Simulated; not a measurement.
PBE-D3(BJ) against PBE0-D3(BJ) for ZrCl3(OH), multiplicity 1. Each level is taken at its own relaxed geometries (where no basis is named, def2-TZVP with def2 ECPs; DFT functionals carry a dispersion term only where D3 is named).

The structure compared is the lowest at PBE0-D3(BJ) among those that both levels reach and that pass the checks made (modes over 15 cm⁻¹, clear bonding, no singlet with degenerate open orbitals and, where defined, T1 under 0.022 for singlets or 0.03 for open shells and <S²> within 0.1 of the pure value). Its geometry at PBE0-D3(BJ):

```xyz
6

Zr    -0.3435     0.0000    -0.2085
O      1.2615     0.0000     0.7678
H      2.0777     0.0000     1.2622
Cl    -0.4250     1.9111    -1.5498
Cl    -2.1457     0.0000     1.2782
Cl    -0.4249    -1.9111    -1.5498
```
Charge 0, spin multiplicity 1.

```json
[
 {"quantity": "mean Cl–Zr bond (Å)", "PBE-D3(BJ)": "2.348", "PBE0-D3(BJ)": "2.336", "PBE-D3(BJ) − PBE0-D3(BJ)": "+0.012"},
 {"quantity": "mean O–H bond (Å)", "PBE-D3(BJ)": "0.964", "PBE0-D3(BJ)": "0.954", "PBE-D3(BJ) − PBE0-D3(BJ)": "+0.010"},
 {"quantity": "mean O–Zr bond (Å)", "PBE-D3(BJ)": "1.895", "PBE0-D3(BJ)": "1.879", "PBE-D3(BJ) − PBE0-D3(BJ)": "+0.016"},
 {"quantity": "highest mode (cm⁻¹)", "PBE-D3(BJ)": "3836", "PBE0-D3(BJ)": "3982", "PBE-D3(BJ) − PBE0-D3(BJ)": "-145"},
 {"quantity": "harmonic zero-point energy (kcal/mol)", "PBE-D3(BJ)": "9.60", "PBE0-D3(BJ)": "10.08", "PBE-D3(BJ) − PBE0-D3(BJ)": "-0.48"}
]
```

The ab initio and DFT runs are restricted. Only some starts were tried; other isomers or loose complexes may lie lower. Modes are matched by rank, not by symmetry. 

PBE0-D3(BJ) is itself an approximate functional, so these are differences between two approximations. Differences are taken before rounding.
Like structures have the same bonds, angles within 12° and torsions within 30°; open shells and d-metal species must also agree within 0.045 Å and 12 % in the top mode, and such a diatomic may not be both longer by over 0.015 Å and stiffer by over 3 % at one level, to screen out the grossest mismatches of electronic state.
Bonds are judged by distance (1.2 times the sum of covalent radii, 1.32 for bridging hydrogen, 1.5 where pieces are held stiffly; atoms across a flat four-ring of two O, N, S or halogen bridges, and doubly bridged s-block atoms, are not joined).
